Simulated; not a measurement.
Reaction (hydrogenolysis of a B–F bond): `OC1CB1F` + H₂ → `OC1BC1` + H–F

Program: an electronic-structure code. Geometries: PBE0-D4/def2-TZVP. ΔE: electronic, gas phase. CCSD(T)/CBS adds triple-zeta CCSD(T) − MP2 to the extrapolated MP2 energy (def2 sets, frozen cores). This one scheme is used for every species. DFT in def2-TZVPP. HSE06 is defined as in plane-wave codes. One conformer a species, not always the lowest.

`OC1CB1F`:

Z-matrix (Å, degrees):
```
C
C 1 1.571
B 1 1.525 2 58.3
O 1 1.403 2 116.5 3 114.4
H 1 1.092 2 110.9 3 -113.0
H 2 1.091 1 115.3 3 -105.3
H 2 1.084 1 115.8 3 119.6
F 3 1.310 1 148.3 2 164.2
H 4 0.960 1 108.4 2 -137.7
```

H₂:

Z-matrix (Å, degrees):
```
H
H 1 0.746
```

`OC1BC1`:

```xyz
9

O     0.722   -0.308    1.526
C    -0.003    0.348    0.528
B    -1.162   -0.335   -0.190
C     0.118   -0.025   -0.960
H     1.636   -0.014    1.471
H    -0.085    1.431    0.652
H    -2.180   -0.938   -0.146
H     0.657   -0.940   -1.219
H     0.296    0.780   -1.663
```

H–F:

```xyz
2

F    -0.329    0.193   -0.257
H     0.329   -0.193    0.257
```

Task: Is it downhill or uphill in electronic energy at CCSD(T)/CBS, and by how much? (An estimate is asked.)

Result: Computed: Uphill: ΔE = +97.5 kJ/mol.

Task: What do these levels give: PBE-D4, r2SCAN-D4, r2SCANh-D4, HSE06-D4, B2PLYP, PBE0, r2SCAN0, HSE06, RPA@PBE/def2-TZVPP, MP2/def2-SVP, SCS-MP2/def2-TZVPP, CCSD(T)/def2-TZVPP? (Best estimate.)

Result: the program gave: PBE-D4 107.5, r2SCAN-D4 110.5, r2SCANh-D4 108.0, HSE06-D4 100.8, B2PLYP 105.6, PBE0 99.9, r2SCAN0 104.1, HSE06 100.0, RPA@PBE/def2-TZVPP 101.7, MP2/def2-SVP 123.9, SCS-MP2/def2-TZVPP 101.2, CCSD(T)/def2-TZVPP 101.3 kJ/mol.

Largest T1 diagnostic among the species: 0.012.

From BLYP to BHLYP (50 % exact exchange), in def2-TZVPP and without D4, ΔE moves by −9.4 kJ/mol. In def2-TZVPP, CCSD(T) changes the Hartree–Fock value by +5.9 kJ/mol (the triples alone add +3.1 kJ/mol) and MP2 changes it by +6.3 kJ/mol.

Wall times of runs on species here (2 to 9 atoms): PBE-D4/def2-TZVPP single point (4 runs), 0.1 to 3.2 s each; PBE0-D4/def2-TZVPP single point (4 runs), 0.05 to 3.4 s each; r2SCANh-D4/def2-TZVPP single point (4 runs), 0.2 to 6.5 s each; r2SCAN-D4/def2-TZVPP single point (4 runs), 0.2 to 6.5 s each; CCSD(T)/def2-TZVPP single point (4 runs), 0.1 s to 2.4 min each; PBE0-D4/def2-TZVP vibrational analysis (4 runs), 0.15 s to 2.4 min each. They ran on 2 threads of Arm Neoverse V1 (where recorded). Some hosts were shared, and the program was a development build.
